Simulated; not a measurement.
Species: neutral plutonium. Configuration: [Hg] 5f6 6p5 7s2 7p1 (not the ground configuration).

Calculated with a radial shooting solver on a logarithmic mesh with Libxc functionals: Dirac Kohn-Sham, PBE, spin-unpolarised, spherical densities, finite nucleus; open shells are shared between the two j in proportion to 2j + 1; Fermi nuclear charge, rms radius 5.8948 fm.

Energy parts (hartree):
part                       energy
total                 -29668.7750
kinetic                36704.6201
electron-nucleus      -76900.7634
Hartree                11025.2678
exchange-correlation    -497.8995

Orbitals (lengths in bohr, moments of r in powers of bohr; r(90%) holds 90 % of the orbital's charge):
| orbital | occ. | eigenvalue (hartree) | r(90%) | <1/r> | <r^2> |
|---|---|---|---|---|---|
| 1s1/2 | 2 | -4478.794 | 0.0246 | 127.3 | 0.0002466 |
| 2s1/2 | 2 | -843.4988 | 0.0867 | 32.34 | 0.003618 |
| 2p1/2 | 2 | -814.9569 | 0.0749 | 32.34 | 0.002477 |
| 2p3/2 | 4 | -658.3733 | 0.0888 | 23.36 | 0.003639 |
| 3s1/2 | 2 | -214.4897 | 0.211 | 11.75 | 0.02341 |
| 3p1/2 | 2 | -201.2705 | 0.202 | 11.66 | 0.02096 |
| 3p3/2 | 4 | -164.9888 | 0.229 | 9.287 | 0.02705 |
| 3d3/2 | 4 | -143.8414 | 0.204 | 9.191 | 0.02024 |
| 3d5/2 | 6 | -136.5661 | 0.211 | 8.722 | 0.02186 |
| 4s1/2 | 2 | -55.41463 | 0.443 | 5.039 | 0.1081 |
| 4p1/2 | 2 | -49.37291 | 0.445 | 4.932 | 0.1074 |
| 4p3/2 | 4 | -39.81175 | 0.497 | 4.116 | 0.1344 |
| 4d3/2 | 4 | -30.14037 | 0.503 | 3.938 | 0.1330 |
| 4d5/2 | 6 | -28.39317 | 0.518 | 3.774 | 0.1415 |
| 4f5/2 | 6 | -15.66951 | 0.523 | 3.515 | 0.1335 |
| 4f7/2 | 8 | -15.20571 | 0.530 | 3.453 | 0.1376 |
| 5s1/2 | 2 | -12.49030 | 0.904 | 2.250 | 0.4586 |
| 5p1/2 | 2 | -10.09936 | 0.945 | 2.140 | 0.4956 |
| 5p3/2 | 4 | -7.78007 | 1.06 | 1.834 | 0.6210 |
| 5d3/2 | 4 | -4.26327 | 1.21 | 1.612 | 0.7794 |
| 5d5/2 | 6 | -3.91842 | 1.25 | 1.549 | 0.8332 |
| 5f5/2 | 2.57143 | -0.26025 | 2.17 | 1.005 | 2.230 |
| 5f7/2 | 3.42857 | -0.22108 | 2.26 | 0.9752 | 2.402 |
| 6s1/2 | 2 | -1.96173 | 2.01 | 0.9452 | 2.229 |
| 6p1/2 | 1.66667 | -1.26513 | 2.27 | 0.8379 | 2.791 |
| 6p3/2 | 3.33333 | -0.88950 | 2.63 | 0.7096 | 3.722 |
| 7s1/2 | 2 | -0.20780 | 5.50 | 0.3326 | 16.10 |
| 7p1/2 | 0.333333 | -0.09383 | 7.20 | 0.2570 | 26.84 |
| 7p3/2 | 0.666667 | -0.06466 | 8.49 | 0.2180 | 37.06 |

The highest occupied level is 7p3/2 at -1.760 eV. The electron density at the nucleus is 7.245e+06 e/bohr^3. Summed over all electrons, <r^2> = 118.5 bohr^2, which gives a Langevin (diamagnetic) susceptibility term of -93.9 x 10^-6 cm^3/mol. The density falls to 0.001 e/bohr^3 at r = 5.56 bohr.

Time and hardware: the run behind this took 0.28 s on one thread (processor not recorded).
